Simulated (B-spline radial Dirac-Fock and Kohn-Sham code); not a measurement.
**Subshell cross sections of Cf, photon energy 824 eV**

System: neutral californium, 1s2 2s2 2p6 3s2 3p6 3d10 4s2 4p6 4d10 4f14 5s2 5p6 5d10 5f8 6s2 6p6 6d2 7s2 (an excited configuration).

The run's input, task.json:

```json
{"items": [{
  "Z": 98,
  "q": 0,
  "cfg": [[1, 0, 2], [2, 0, 2], [2, 1, 6], [3, 0, 2], [3, 1, 6], [3, 2, 10], [4, 0, 2], [4, 1, 6], [4, 2, 10], [4, 3, 14], [5, 0, 2], [5, 1, 6], [5, 2, 10], [5, 3, 8], [6, 0, 2], [6, 1, 6], [6, 2, 2], [7, 0, 2]],
  "A": 251,
  "rrms": 5.8435,
  "do": ["binding", "quiet", "photo", "scan"],
  "hv": [80, 82.2, 100, 200, 400, 591.0, 824.0, 1190.0, 3750.0, 8047.8, 15000.0, 20400.0, 30000, 80000, 111000.0, 150000]
}]}
```

Run with: `python xray_run.py task.json out`

The computed values come from a radial finite-basis atomic code: a relativistic central-field model (Hartree-Slater potential of the initial state, Latter tail, multipole expansion of the photon field, Dirac-Fock thresholds). The asymmetry parameter β is from the dipole term alone. Kinetic energies are from the vacuum level. Open shells are spread statistically over j, without multiplet splitting.

The last column is dσ/dΩ = σ/(4π) · [1 + β P₂(cos θ)] at θ = 0° from the polarisation vector of linearly polarised light.

| subshell | electrons | binding (eV) | kinetic (eV) | σ (kb) | β | dσ/dΩ (kb/sr) |
| --- | --- | --- | --- | --- | --- | --- |
| 4f5/2 | 6 | 555.3 | 268.7 | 1400 | 0.35 | 151 |
| 4f7/2 | 8 | 539.4 | 284.6 | ? | ? | ? |
| 5s | 2 | 438.5 | 385.5 | 23.6 | 1.00 | 3.77 |
| 5p1/2 | 2 | 359.0 | 465.0 | 16.2 | 0.18 | 1.51 |
| 5p3/2 | 4 | 275.5 | 548.5 | 86.5 | 0.60 | 11.0 |
| 5d3/2 | 4 | 156.3 | 667.7 | 78.5 | 0.27 | 7.96 |
| 5d5/2 | 6 | 143.7 | 680.3 | 127 | 0.76 | 17.8 |
| 5f5/2 | 3.43 | 17.00 | 807.0 | 75.0 | 0.77 | 10.6 |
| 5f7/2 | 4.57 | 15.17 | 808.8 | 96.6 | 0.82 | 14.0 |
| 6s | 2 | 71.94 | 752.1 | 6.22 | 1.25 | 1.11 |
| 6p1/2 | 2 | 45.60 | 778.4 | 3.79 | 0.59 | 0.480 |
| 6p3/2 | 4 | 30.95 | 793.0 | 15.3 | 0.84 | 2.25 |
| 6d3/2 | 0.8 | 5.42 | 818.6 | 1.27 | 0.47 | 0.149 |
| 6d5/2 | 1.2 | 4.93 | 819.1 | 1.79 | 0.93 | 0.274 |
| 7s | 2 | 6.23 | 817.8 | 0.649 | 1.28 | 0.118 |

Problem. What are σ and β for 4f7/2?

Solution. σ = 1860 kb, the largest of all subshells and 49 % of the total, and β = 0.38, which gives dσ/dΩ = 204 kb/sr.
